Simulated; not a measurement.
Results of a calculation; reference values are marked as such.
The fermium ion Fm38+, 62 electrons, occupied as [Kr] 4d10 4f14 5s2.

Code: a radial shooting solver on a logarithmic mesh with Libxc functionals. Model: non-relativistic Kohn-Sham, SCAN, spin-polarised, spherical densities, point nucleus; meta-GGA in the generalised Kohn-Sham scheme; relativity is left out, which matters for an element this heavy.

Energy parts (Ry):
part                        energy
total                  -61162.5951
kinetic                 61154.7193
electron-nucleus      -139032.6409
Hartree                 17614.9516
exchange-correlation     -899.6252

Orbitals (lengths in bohr, moments of r in powers of bohr; r(90%) holds 90 % of the orbital's charge):
orbital  occ.  eigenvalue (Ry)       <r^4>  r(90%)
1s          2        -8882.095   2.343e-07  0.0268
2s          2        -1645.254  0.00003604  0.0964
2p          6        -1599.040  0.00002223  0.0855
3s          2        -493.6848    0.001118   0.226
3p          6        -470.5385   0.0009618   0.218
3d         10        -427.5053   0.0006025   0.195
4s          2        -193.5696     0.01899   0.456
4p          6        -182.4240     0.01901   0.458
4d         10        -161.7495     0.01837   0.456
4f         14        -133.3000     0.01523   0.438
5s          2        -100.4298      0.1968   0.813

The highest occupied level is 5s at -1366.4 eV. For comparison, the ionisation energy in NIST's Atomic Spectra Database is 1550 eV (theoretical). In exact Kohn-Sham theory the highest level is minus the ionisation energy, but local and semilocal functionals leave it too shallow, through self-interaction and a potential that decays too fast; potentials with the right tail come closer. Virial ratio -V/T = 2.00013. The electron density at the nucleus is 7.244e+05 e/bohr^3. The density falls to 0.001 e/bohr^3 at r = 1.23 bohr.

Empty levels of this run are not shown, since the potential may be unsettled where no density lies.

Cost: the run behind this took 0.23 s of wall time on one thread of AMD EPYC 7R43. The host was shared with other jobs.
